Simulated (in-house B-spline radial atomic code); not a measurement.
Checks on a self-consistent run for Cf II (Cf+), [He] 2s2 (2p1/2)1 (2p3/2)4 3s2 3p6 3d10 4s2 4p6 4d10 4f14 5s2 5p6 5d10 5f10 6s2 6p6 7s2. All numbers are computed (Dirac-Hartree-Fock, average of the jj configuration; Fermi nucleus of rms radius 5.84348 fm) with a B-spline radial code for spherical atoms, not measured.

| orbital | q | ε (Eh) | <1/r> | <r²> | small-component weight |
| --- | --- | --- | --- | --- | --- |
| 1s1/2 | 2 | -5021.66277 | 137.82 | 0.000217643 | 0.14791 |
| 2s1/2 | 2 | -976.47185 | 35.5166 | 0.00314985 | 0.035552 |
| 2p1/2 | 1 | -947.47142 | 35.4009 | 0.00215703 | 0.035588 |
| 2p3/2 | 4 | -750.27176 | 24.6524 | 0.00327215 | 0.029481 |
| 3s1/2 | 2 | -256.74046 | 12.8878 | 0.0202803 | 0.012431 |
| 3p1/2 | 2 | -241.74922 | 12.8699 | 0.0180686 | 0.012511 |
| 3p3/2 | 4 | -195.47885 | 9.9135 | 0.0239416 | 0.010551 |
| 3d3/2 | 4 | -172.27641 | 9.80979 | 0.0177877 | 0.01043 |
| 3d5/2 | 6 | -163.28928 | 9.2716 | 0.0193128 | 0.0099988 |
| 4s1/2 | 2 | -70.27025 | 5.52991 | 0.0923355 | 0.0046231 |
| 4p1/2 | 2 | -63.26388 | 5.43753 | 0.0911982 | 0.0045481 |
| 4p3/2 | 4 | -50.57758 | 4.46273 | 0.115593 | 0.0038596 |
| 4d3/2 | 4 | -39.45203 | 4.28884 | 0.112588 | 0.0036392 |
| 4d5/2 | 6 | -37.15529 | 4.099 | 0.120064 | 0.0034756 |
| 4f5/2 | 6 | -22.28954 | 3.85067 | 0.109226 | 0.0031186 |
| 4f7/2 | 8 | -21.64121 | 3.7776 | 0.112797 | 0.0030475 |
| 5s1/2 | 2 | -17.04370 | 2.47646 | 0.384312 | 0.0015439 |
| 5p1/2 | 2 | -14.08112 | 2.37025 | 0.410897 | 0.0014508 |
| 5p3/2 | 4 | -10.85332 | 2.01015 | 0.518918 | 0.0012027 |
| 5d3/2 | 4 | -6.38474 | 1.7922 | 0.631858 | 0.00099097 |
| 5d5/2 | 6 | -5.88567 | 1.71687 | 0.677248 | 0.00093198 |
| 5f5/2 | 4.2857 | -0.97875 | 1.24097 | 1.35935 | 0.00052181 |
| 5f7/2 | 5.7143 | -0.90569 | 1.20584 | 1.44715 | 0.0004965 |
| 6s1/2 | 2 | -2.97000 | 1.0379 | 1.87349 | 0.00037703 |
| 6p1/2 | 2 | -1.98322 | 0.934585 | 2.28457 | 0.00031338 |
| 6p3/2 | 4 | -1.41939 | 0.771477 | 3.15692 | 0.00022322 |
| 7s1/2 | 2 | -0.45923 | 0.352983 | 13.9622 | 4.5844e-05 |

Electron-electron repulsion V_ee = 11389.6686 hartree.

Question: What total energy follows from the eigenvalues?

Answer: The eigenvalues count the repulsion twice, so E = Σqε - V_ee = -20741.938 - 11389.669 = -32131.606 hartree; the run printed -32131.606.

Question: Does the Dirac virial theorem hold?

Answer: For a point nucleus E = -2c²Σq·w, with w the small-component weight. Here Σq·w = 0.85431 and c = 137.0360, so the ratio E/(-2c²Σq·w) is 1.001420; the finite nucleus accounts for the departure from 1.

Question: What diamagnetic shielding (Lamb formula) and susceptibility (Langevin formula) do the radii give?

Answer: σ = (α²/3)Σq<1/r> = 856.732/(3·137.036²) = 15207 ppm, and χ = -0.79199×10⁻⁶·Σq<r²> = -61.11×10⁻⁶ cm³/mol with Σq<r²> = 77.16 bohr². Both are non-relativistic formulas without the paramagnetism of open shells; for so heavy an element the full relativistic shielding is larger by tens of per cent and can be twice as large.

Time and hardware: the calculation behind this took 2.2 s of wall time on one thread (processor not recorded).
